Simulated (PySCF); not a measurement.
**Two-component Hartree-Fock for U⁴⁷⁺ (uranium, charge +47)**

Start: [Kr] 4d9; 4d3/2 filled at m_j = -3/2, -1/2, +1/2, +3/2; 4d5/2 filled at m_j = -3/2, -1/2, +1/2, +3/2, +5/2. Calculated with PySCF 2.14 in an even-tempered Gaussian basis (16 s from 6.6 bohr⁻², ratio 2.8; 14 p from 8.5 bohr⁻², ratio 2.8; 9 d from 8.5 bohr⁻², ratio 2.8; 3 f from 37 bohr⁻², ratio 3): generalised Hartree-Fock with the X2C-1e Hamiltonian and a Gaussian nucleus; one run each with spin-orbit coupling (SO) switched off, then screened by Boettger's factors.

| spinor shell | electrons | ε, spin-free (eV) | ε, screened SO (eV) | weight of nominal j (screened SO) | rms radius, screened SO (bohr) |
| --- | --- | --- | --- | --- | --- |
| 1s1/2 | 2 | -118539.4 | -118460.8 | 1.000 | 0.0153 |
| 2s1/2 | 2 | -24139.9 | -24114.8 | 1.000 | 0.0619 |
| 2p1/2 | 2 | -20488.0 | -23311.4 | 1.000 | 0.0519 |
| 2p3/2 | 4 | -20488.0 | -19482.6 | 1.000 | 0.0614 |
| 3s1/2 | 2 | -7795.8 | -7787.5 | 1.000 | 0.157 |
| 3p1/2 | 2 | -6761.6 | -7426.4 | 1.000 | 0.149 |
| 3p3/2 | 4 | -6761.6 | -6517.0 | 1.000 | 0.167 |
| 3d3/2 | 4 | -5850.4 | -5959.2 | 1.000 | 0.145 |
| 4s1/2 | 2 | -3410.6 | -3407.7 | 1.000 | 0.324 |
| 4p1/2 | 2 | -3032.1 | -3246.2 | 1.000 | 0.322 |
| 4p3/2 | 4 | -3032.1 | -2951.6 | 1.000 | 0.357 |
| 4d3/2 | 4 | -2674.4 | -2708.3 | 0.999 | 0.339 |
| 4d5/2 | 5 | -2674.4 | -2649.9 | 0.999 | 0.348 |

Where does 3d5/2 lie, and what is the 3d spin-orbit splitting (screened SO)?

At -5772.8 eV, 186.46 eV above 3d3/2.

| quantity | spin-free | screened SO |
| --- | --- | --- |
| E (hartree) | -26476.27795 | -26561.54044 |
| M_J | 5/2 | 5/2 |
| ⟨J²⟩ | 8.750 | 8.750 |
| ⟨L²⟩ | 6.000 | 6.233 |
| ⟨S²⟩ | 0.750 | 0.983 |

Each row is a mean over spinors that exchange with the open shell spreads.

Breit and QED terms are absent; they matter most for the inner s and p1/2 levels.

Densities and radii are taken from the X2C orbitals without a picture-change correction, which distorts them close to the nucleus.

Without spin-orbit coupling the j labels of p, d and f shells carry no meaning; the spin-free column gives the mean over the occupied spinors of each nl shell.
